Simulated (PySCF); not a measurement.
**Identify the compound**

An unknown has the formula C3H10OSi4. Its calculated NMR data are:

1H NMR (500 MHz, computed): δ 13.17 (d, 1H), 6.48 (m, 1H), 6.27 (m, 1H), 6.19 (m, 1H), 5.23 (m, 1H), 4.80 (m, 1H), 4.25 (m, 2H), 4.11 (m, 2H).

13C{1H} NMR (computed): δ 264.2 (CH), 142.1 (CH), 140.4 (CH2).

How the numbers were obtained: GFN2-xTB structure, shielding tensors at PBE0/pcSseg-1 (GIAO), in PySCF 2.14.0 with density-fitted response routines (one computed conformer, no solvent, rapidly exchanging positions averaged, non-relativistic Hamiltonian).

Referencing at the same level of theory: TMS for 1H, 13C.

Problem. Choose the structure that fits.
A. C#C[Si@@H]1[SiH2][SiH2][Si@@H]1OC
B. C=C[Si@H]1[SiH2][Si@H](C=O)[SiH2]1
C. C#C[Si@@]1(C)[SiH2][SiH2][Si@@H]1O
D. C#C[Si@@H]1[SiH2][SiH2][Si@H]1OC

Solution. B. 

- The formula gives 3 degrees of unsaturation (1 ring in the answer).
- 3 carbon signals for 3 carbons: no two carbons are equivalent.
- Carbon types of the structure: 2 × CH, 1 × CH2, leaving 6 H on heteroatoms.
- δC 264.2: carbonyl carbon.
- δC 142.1: alkene CH; an sp2 carbon of a C=C bond.
- δC 140.4: terminal =CH2 carbon; an sp2 carbon of a C=C bond.
- δH 13.17: hydrogen on a carbonyl carbon.
- δH 6.48: hydrogen on an alkene CH; a vinylic proton, deshielded by the sp2 carbon and the C=C anisotropy.

The others: C#C[Si@@]1(C)[SiH2][SiH2][Si@@H]1O would give 7 signals for carbon-bound and other non-exchanging H, not 8; C#C[Si@@H]1[SiH2][SiH2][Si@H]1OC has carbons computed at 110.5, 84.2, 55.2, with a different DEPT pattern; C#C[Si@@H]1[SiH2][SiH2][Si@@H]1OC has carbons computed at 110.3, 85.5, 54.7, with a different DEPT pattern.

Shifts are as computed. Against solution values, carbons near 30 ppm lie about +3 ppm off and those near 130 ppm about +5 ppm. Of 1211 compounds with measured shifts, 218 miss one by over three times the rms of a fit or turn the order of signals round; such compounds aren't used in these exercises. No couplings were computed; multiplicities are counted from neighbouring protons, with m where these are inequivalent, close in shift, in a saturated or five-membered ring or joined by F or P, and br s for small geminal =CH2 splittings.

Time and hardware: 4 timed runs behind this (PBE0/pcSseg-1 NMR shielding; inputs of 18 atoms) took 42 s to 2.8 min of wall time each, on one thread of Intel Xeon Platinum 8488C or Intel Xeon at 2.5 GHz. The hosts were shared with other jobs.
